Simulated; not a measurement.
O+, configuration [He] 2s2 2p2 3p1 (not the ground configuration). Calculated with a radial shooting solver on a logarithmic mesh with Libxc functionals: Dirac Kohn-Sham, PBE, spin-unpolarised, spherical densities, finite nucleus; open shells are shared between the two j in proportion to 2j + 1; Fermi nuclear charge, rms radius 2.6991 fm.

Radial electron density D(r) = 4 pi r^2 rho(r):

r (bohr),D(r) (e/bohr)
0.01705,0.8869
0.02203,1.365
0.02823,2.029
0.03617,2.932
0.04635,4.090
0.05987,5.499
0.07673,6.909
0.09832,8.067
0.127,8.588
0.1628,8.112
0.2086,6.672
0.2694,4.712
0.3452,3.227
0.4424,2.798
0.5669,3.313
0.7323,3.930
0.9385,3.722
1.203,2.633
1.553,1.313
1.991,0.5303
2.551,0.2976
3.295,0.3034
4.223,0.2622
5.411,0.1377
6.934,0.04079
8.958,0.005554
11.48,0.0003254

D(r) has 3 maxima, at r = 0.128, 0.787, 3.40 bohr, and minima at 0.428, 2.74 bohr, inside which lie 2.17, 6.16 electrons.

Timing: the calculation behind this took 0.07 s on one thread (processor not recorded).
